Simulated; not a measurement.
Th4+, 86 electrons, occupied as [Rn].

Method: scalar-relativistic Kohn-Sham, BLYP, spin-polarised, spherical densities, finite nucleus; Fermi nuclear charge, rms radius 5.7848 fm; computed with a radial shooting solver on a logarithmic mesh with Libxc functionals.

Energy parts (eV):
| part | energy |
|---|---|
| total | -719259.62 |
| kinetic | 837484.61 |
| electron-nucleus | -1810136.52 |
| Hartree | 265732.28 |
| exchange-correlation | -12339.99 |

Orbitals (lengths in bohr, moments of r in powers of bohr; <r^-3> diverges for s and p1/2; r(max) is where P^2 peaks; r(90%) holds 90 % of the orbital's charge):
| orbital | occ. | eigenvalue (eV) | <r^-3> | r(max) | r(90%) | <r^2> |
|---|---|---|---|---|---|---|
| 1s | 2 | -109952.8 | - | 0.008453 | 0.0261 | 0.0002786 |
| 2s | 2 | -20419.16 | - | 0.04996 | 0.0924 | 0.004174 |
| 2p | 6 | -17106.50 | 43290 | 0.04243 | 0.0897 | 0.003689 |
| 3s | 2 | -5142.840 | - | 0.1412 | 0.224 | 0.02673 |
| 3p | 6 | -4217.365 | 10410 | 0.1434 | 0.234 | 0.02842 |
| 3d | 10 | -3384.010 | 1180 | 0.1171 | 0.220 | 0.02364 |
| 4s | 2 | -1317.577 | - | 0.3150 | 0.475 | 0.1242 |
| 4p | 6 | -1014.799 | 2702 | 0.3355 | 0.515 | 0.1443 |
| 4d | 10 | -699.8553 | 277.6 | 0.3390 | 0.549 | 0.1581 |
| 4f | 14 | -362.6380 | 61.18 | 0.2962 | 0.576 | 0.1610 |
| 5s | 2 | -315.9694 | - | 0.6596 | 0.984 | 0.5431 |
| 5p | 6 | -223.5579 | 619.9 | 0.7323 | 1.12 | 0.6902 |
| 5d | 10 | -123.7962 | 51.15 | 0.8337 | 1.35 | 0.9766 |
| 5f | 0 | -35.8225 | 4.913 | 1.135 | 2.30 | 2.540 |
| 6s | 2 | -78.1404 | - | 1.406 | 2.14 | 2.559 |
| 6p | 6 | -54.8245 | 111.6 | 1.656 | 2.58 | 3.666 |
| 6d | 0 | -31.4995 | 6.731 | 2.195 | 3.55 | 6.806 |
| 7s | 0 | -29.4999 | - | 3.031 | 4.40 | 11.09 |
| 7p | 0 | -22.9202 | 28.40 | 3.612 | 5.21 | 15.50 |

The highest occupied level is 6p at -54.825 eV. Summed over all electrons, <r^2> = 47.55 bohr^2, which gives a Langevin (diamagnetic) susceptibility term of -37.7 x 10^-6 cm^3/mol. The density falls to 0.001 e/bohr^3 at r = 3.51 bohr.

Cost: the run behind this needed 0.33 s on one thread (processor not recorded).
